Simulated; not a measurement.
Q: Bk+, configuration [Rn] 5f9 7s1 (the NIST ground configuration). All-electron calculation, scalar-relativistic Kohn-Sham, BP86, spin-polarised, spherical densities, point nucleus; open shells are filled with parallel spins first (spin-orbit coupling, left out, can overturn this in heavy ions). Program: a radial shooting solver on a logarithmic mesh with Libxc functionals. Some entries of the table are withheld. Estimate them.

orbital  occ.  eigenvalue (hartree)  <r^2> (bohr^2)
1s up       1             -4865.298       0.0002237
1s down     1             -4865.297       0.0002237
2s up       1             -928.7221        0.003321
2s down     1             -928.7213        0.003321
2p up       3             -755.1052        0.003068
2p down     3             -755.1045        0.003068
3s up       1             -238.5795         0.02130
3s down     1             -238.5579         0.02130
3p up       3             -191.0361         0.02340
3p down     3             -191.0132         0.02340
3d up       5             -153.4048         0.01958
3d down     5             -153.3867         0.01958
4s up       1             -62.79458         0.09718
4s down     1             -62.78054         0.09720
4p up       3             -47.31587          0.1153
4p down     3             -47.30424          0.1153
4d up       5             -32.99780          0.1250
4d down     5             -32.98485          0.1250
4f up       7             -18.24965          0.1203
4f down     7             -18.22897          0.1202
5s up       1             -14.44082          0.4037
5s down     1             -14.37438          0.4023
5p up       3              -9.54785          0.5193
5p down     3              -9.46163          0.5172
5d up       5              -4.74187          0.7088
5d down     5              -4.63926          0.7064
6s up       1              -2.28456           1.961
6s down     1              -2.18896           1.988
6p up       3              -1.14569             (1)
6p down     3              -1.07328             (2)
5f up       7                   (3)           1.877
7s up       1              -0.36216           14.11
7s down     0              -0.32103           15.11
5f down     2                   (4)           2.028

A: 
(1) 6p up <r^2> (bohr^2): 3.170
(2) 6p down <r^2> (bohr^2): 3.239
(3) 5f up eigenvalue (hartree): -0.41401
(4) 5f down eigenvalue (hartree): -0.31375

The run behind this took 0.39 s (wall time) on one thread (processor not recorded).
